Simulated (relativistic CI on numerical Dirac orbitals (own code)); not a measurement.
# At³⁰⁺: q coefficients and field-shift factors

Computed by Dirac-Coulomb-Breit CI, orbitals from a KLI potential per configuration, derivatives by finite differences, unscaled Slater integrals, QED left out (own radial code, finite nucleus).

CI space (outside the closed core [Ar] 3d10 4p6 4d10): 4s2.4f9, 4s.4f10, 4f11. Levels of other configurations are missing.

With x = (α/α₀)² − 1 an excitation energy changes as ω = ω₀ + qx; K = 2q/ω₀ is the relative enhancement. Terms are leading LS components, so labels can repeat. The field-shift factor is F = δν/δ⟨r²⟩ for the transition from the lowest level.

Lowest level 4s2.4f9 6H°_15/2.

| Level | ω₀ (cm⁻¹) | q (cm⁻¹) | F (GHz/fm²) |
| --- | --- | --- | --- |
| 4s2.4f9 4F°_9/2 | 28938.1 | -3431 | 0.214 |
| 4s2.4f9 4G°_11/2 | 31982.4 | 6793 | 0.892 |
| 4s2.4f9 6H°_13/2 | 42343.2 | 51060 | 3.76 |
| 4s2.4f9 4D°_3/2 | 52225.9 | -4651 | 0.492 |
| 4s2.4f9 6F°_11/2 | 59098.3 | 54760 | 4.24 |
| 4s2.4f9 6H°_15/2 | 65151.9 | 28760 | 2.79 |
| 4s2.4f9 6H°_9/2 | 65368.2 | 55750 | 4.38 |
| 4s2.4f9 6F°_7/2 | 66429.9 | 45000 | 3.74 |
| 4s2.4f9 6H°_7/2 | 69689.2 | 40920 | 3.53 |
| 4s2.4f9 4G°_5/2 | 71715.5 | 24800 | 2.59 |
| 4s2.4f9 6F°_5/2 | 81445.7 | 57740 | 4.75 |
| 4s2.4f9 4D°_1/2 | 81632.3 | 51370 | 4.36 |
| 4s2.4f9 4K°_17/2 | 84523.0 | 36100 | 3.58 |

At this charge energies of transitions that change n are usually good to better than 1 %, and those within a shell (Δn = 0) to a few per cent. Terms inside the open d or f shell come out 10 to 20 % too wide with unscaled integrals.

Q: Which transition from the lowest level has the largest |K|?

A: 4s2.4f9 6H°_13/2 at 42343.2 cm⁻¹, K = 2.41.
